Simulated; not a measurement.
Species: Md. Configuration: [Rn] 5f13 7s1 7p1 (not the ground configuration). Method: non-relativistic Kohn-Sham, PBE, spin-polarised, spherical densities, point nucleus; open shells are filled with parallel spins first (spin-orbit coupling, left out, can overturn this in heavy ions); relativity is left out, which matters for an element this heavy; computed with a radial shooting solver on a logarithmic mesh with Libxc functionals.

Normalised radial functions P(r) = r R(r), r in bohr:

r            6p up  5f down    7s up
0.0009642   0.0009   0.0000   0.0092
0.001141    0.0012   0.0000   0.0107
0.001349    0.0017   0.0000   0.0123
0.001596    0.0023   0.0000   0.0142
0.001888    0.0032   0.0000   0.0163
0.002233    0.0044   0.0000   0.0186
0.002642    0.0060   0.0000   0.0210
0.003125    0.0082   0.0000   0.0236
0.003668    0.0110   0.0000   0.0260
0.004339    0.0149   0.0000   0.0285
0.005132    0.0200   0.0000   0.0306
0.006071    0.0267   0.0000   0.0322
0.007182    0.0352   0.0001   0.0330
0.008496    0.0460   0.0001   0.0325
0.01005     0.0592   0.0002   0.0302
0.01189     0.0751   0.0004   0.0259
0.01395     0.0924   0.0007   0.0193
0.0165      0.1121   0.0013   0.0098
0.01952     0.1320   0.0024  -0.0024
0.02309     0.1494   0.0043  -0.0165
0.02732     0.1607   0.0077  -0.0311
0.03232     0.1610   0.0134  -0.0440
0.03823     0.1448   0.0229  -0.0519
0.04522     0.1074   0.0382  -0.0516
0.05307     0.0504   0.0607  -0.0412
0.06277    -0.0285   0.0960  -0.0187
0.07426    -0.1154   0.1465   0.0127
0.08784    -0.1897   0.2148   0.0459
0.1039     -0.2249   0.3005   0.0696
0.1229     -0.1965   0.3979   0.0718
0.1454     -0.0955   0.4934   0.0455
0.172       0.0594   0.5652  -0.0053
0.2019      0.2110   0.5854  -0.0601
0.2388      0.3071   0.5288  -0.0983
0.2825      0.2797   0.3734  -0.0924
0.3341      0.1141   0.1204  -0.0359
0.3953     -0.1372  -0.2026   0.0506
0.4676     -0.3670  -0.5432   0.1247
0.5531     -0.4604  -0.8377   0.1435
0.6543     -0.3528  -1.0301   0.0878
0.7678     -0.0836  -1.0935  -0.0183
0.9083      0.2831  -1.0437  -0.1407
1.074       0.6201  -0.9098  -0.2234
1.271       0.8382  -0.7348  -0.2314
1.503       0.9010  -0.5542  -0.1563
1.779       0.8242  -0.3911  -0.0159
2.104       0.6579  -0.2577   0.1558
2.489       0.4623  -0.1579   0.3208
2.921       0.2932  -0.0921   0.4430
3.455       0.1600  -0.0484   0.5201
4.087       0.0768  -0.0231   0.5395
4.835       0.0313  -0.0097   0.4906
5.719       0.0105  -0.0034   0.3871
6.765       0.0028  -0.0010   0.2636
8.003       0.0006  -0.0002   0.1553
9.467       0.0001  0.0000   0.0789
11.11       0.0000  0.0000   0.0353
13.14       0.0000  0.0000   0.0124
15.55       0.0000  0.0000   0.0034
18.39       0.0000  0.0000   0.0007

6p up: eigenvalue -24.426 eV, 4 radial nodes at r = 0.0593, 0.162, 0.362, 0.799 bohr, <r> = 1.71 bohr, 90 % of the charge inside 2.48 bohr. 5f down: eigenvalue -15.539 eV, 1 radial node at r = 0.357 bohr, <r> = 0.997 bohr, 90 % of the charge inside 1.58 bohr. 7s up: eigenvalue -4.246 eV, 6 radial nodes at r = 0.0189, 0.0696, 0.169, 0.359, 0.749, 1.81 bohr, <r> = 4.48 bohr, 90 % of the charge inside 6.50 bohr.

The calculation behind this took 0.39 s (wall time) on one thread (processor not recorded).
